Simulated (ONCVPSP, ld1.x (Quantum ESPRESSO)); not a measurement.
**Hardness and transferability of assorted potentials**

Generated with ld1.x 7.5 (TM, RRKJ, ultrasoft, PAW), atompaw 4.2 or ONCVPSP 4.0.1. The cutoff is in Ry: for ld1.x and atompaw files where the sum of valence levels is converged to 10 mRy in a Bessel basis, for ONCV files where the hardest occupied wave has 1 mHa per electron of residual kinetic energy. The error is the largest all-electron minus pseudo excitation energy over each file’s own test configurations (ionisations up to +4, promotions, holes and added fractions of an electron), all of which were solved. The labels leave out finer settings (local radius, basis sizes, second energies), which also bear on the numbers. Spin-polarised tests are not counted. The rows are a selection from randomly drawn settings: files with unsolved tests, undetermined cutoffs or missed reference levels are left out.

A true bound ghost makes a file unfit for plane-wave use even where its test errors are small: the radial tests pick states by their node count and pass the ghost by.

```csv
element,potential,cutoff (Ry),largest error (meV),bound ghosts
He,"ONCV, PBE, scalar-relativistic, rc 0.55/0.45 (sp), local smoothed, core correction no, reference 1s2, qcut 9.7/18.7, projectors 2/2",336,+11,none
O,"ONCV, LDA (Perdew-Zunger), non-relativistic, rc 0.90/1.65/1.55 (spd), local smoothed, core correction no, reference 2s2 2p3.75, qcut 7.2/9.6/6.6, projectors 2/2/3",104,+246,none
O,"ONCV, PBE, non-relativistic, rc 0.85/1.65 (sp), local smoothed, core correction yes, reference 2s1 2p5, qcut 8.7/10.1, projectors 3/2",72,+1532,s
Zr,"TM, PBE, scalar-relativistic, rc 2.35/3.40/2.65 (spd), local s, core correction yes, reference 4d2 5s1.75 5p0",25,-96,none
Ce,"ONCV, PW91, scalar-relativistic, rc 2.90/1.65/2.85/1.30 (spdf), local smoothed, core correction yes, reference 4f1 5s2 5p6 5d1 6s1, qcut 4.6/5.8/6/14.8, projectors 2/1/2/1",160,-11,"s, p"
```

Fill in the row for Po: ONCV, PBE, fully relativistic, rc 1.35/1.70/1.40/1.65 (spdf), local smoothed, core correction yes, reference 5s2 5p6 5d10 6s2 6p4, qcut 8.4/7.8/12.5/7.2, projectors 2/2/3/2.

cutoff 61 Ry, largest error -1.6 meV, bound ghosts: f7/2.

Fill in the row for B: ONCV, PBE, scalar-relativistic, rc 1.40/3.50/3.70 (spd), local smoothed, core correction no, reference 2s1 2p2, qcut 4.1/3.7/3.1, projectors 2/2/2.

cutoff 42 Ry, largest error +1037 meV, bound ghosts: none.

Fill in the row for Au: ONCV, Wu-Cohen, scalar-relativistic, rc 1.50/1.20/2.25 (spd), local smoothed, core correction yes, reference 5s2 5p6 5d10 6s1, qcut 10/7.8/5.9, projectors 2/2/1.

cutoff 97 Ry, largest error -12 meV, bound ghosts: none.

Cost: 8 timed runs behind this took 1.2 to 15 s of wall time each (median 4.4 s), on one thread (processor not recorded).
